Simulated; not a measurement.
Born–Oppenheimer molecular dynamics of CH6BFO (10 atoms, charge 0, multiplicity 1). It starts at the highest image of a converged band, a first-order saddle point between two minima.

Level of theory: RKS PBE/def2-SVP.

| Quantity | Value |
| --- | --- |
| ensemble | NVE (velocity Verlet) |
| time step | 0.5 fs |
| steps asked | 200 |
| starting velocities drawn for | 100 K |
| seed | 9874 |

First frame:

```xyz
10
Properties=species:S:1:pos:R:3
B 0.025 0.121 0.077
O 0.177 0.005 1.585
H -0.620 -0.405 1.969
C 1.372 0.008 -0.726
H 1.656 -1.063 -0.815
H 1.272 0.399 -1.759
H 2.214 0.535 -0.231
H -1.032 -0.327 -0.337
F -0.282 1.792 0.383
H -0.093 1.257 1.341
```

Q: How far do the bonds stretch over the last three quarters of this one trajectory? (Pairs bonded in most of those frames.)

A: 
```csv
bond,mean (Å),spread (Å),shortest,longest
B1–O2,1.410,0.038,1.36,1.50
B1–C4,1.570,0.022,1.53,1.61
B1–H8,1.224,0.014,1.20,1.24
O2–H3,0.975,0.004,0.97,0.98
C4–H5,1.114,0.011,1.09,1.13
C4–H6,1.110,0.008,1.10,1.13
C4–H7,1.110,0.017,1.08,1.14
F9–H10,0.963,0.033,0.91,1.04
```

Mean temperature of the second half: 331 K. The conserved energy stayed within 0.076 meV per atom of its start (net change 0.051 meV per atom), so the integration is sound. The kinetic energy rose, since the run started high on the potential surface and went downhill. It ends in pieces (CH5BO + FH), so much of that is their flight and rotation, not heat. A run of 0.1 ps of so small a system gives no equilibrium averages. The orbitals stay closed-shell, which can raise the energy where a bond breaks towards radicals; this wasn't checked here.

Run time: 4.4 min on 2 threads of Intel(R) Xeon(R) Platinum 8259CL CPU @ 2.50GHz (Skylake/Cascade Lake), with other jobs on the host, peak memory 0.13 GiB.
